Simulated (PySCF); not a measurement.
[W(NCS)(CO)5]-, C6NO5SW (charge -1 and singlet state).
Structure used (PBE0-D3(BJ)/def2-SVP), in Å, numbered top down from 1:
```xyz
14
C6NO5SW angstrom
W      0.0016    0.0005   -0.3442
N      0.0002   -0.0042    1.8301
C     -0.0087   -0.0125    3.0103
S     -0.0210   -0.0237    4.6319
C     -0.0005    0.0000   -2.3389
O     -0.0023   -0.0035   -3.5013
C      2.0623   -0.0206   -0.3750
O      3.2094   -0.0348   -0.4515
C     -2.0594    0.0203   -0.3694
O     -3.2068    0.0327   -0.4395
C      0.0209    2.0610   -0.3655
O      0.0310    3.2088   -0.4289
C     -0.0177   -2.0603   -0.3709
O     -0.0284   -3.2075   -0.4440
```

The closed-shell ground state was solved at several levels (PySCF, density fitting, gas phase). Atoms past krypton carry effective core potentials; spin–orbit coupling is left out. No diffuse functions stand in pcSseg-1 (def2-TZVP on W), which bears on an anion's orbital energies.

| level | basis functions | HOMO (eV) | LUMO (eV) | gap (eV) |
| --- | --- | --- | --- | --- |
| PBE0/def2-SVPD | 317 | -2.53 | 1.35 | 3.88 |
| PBE0/pcSseg-1 (def2-TZVP on W) | 268 | -2.35 | 1.52 | 3.87 |

Question: Estimate the row for B3LYP/pcSseg-1 (def2-TZVP on W), a basis of 268 functions; the other rows only guide the guess.

Answer: HOMO -2.12 eV, LUMO 1.36 eV, gap 3.48 eV.

Wall time of the runs with 14 atoms in the input: B3LYP/pcSseg-1 W:def2-TZVP NMR shielding, 71 s; PBE0/pcSseg-1 W:def2-TZVP NMR shielding, 87 s; TDDFT PBE0/def2-SVPD, 2.3 min. They ran on one thread of Arm Neoverse V2. Each time covers all that its run computed. The hosts were shared with other jobs.
